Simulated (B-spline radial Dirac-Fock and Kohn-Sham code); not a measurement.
Method: Dirac-Fock ΔSCF + Breit + QED. Computed with an atomic code on a B-spline grid. Free neutral atoms.

**Question.** Order these X-ray lines by photon energy, lowest first.
A. U Lγ4
B. Pa Lγ6
C. Ac Lγ6
D. Ru Kβ1
E. Sr Kβ2'
F. Pm Kα2

**Answer.** E (16085.7 eV), C (18997.6 eV), B (20212.5 eV), A (21557.2 eV), D (21653.4 eV), F (38169.3 eV).
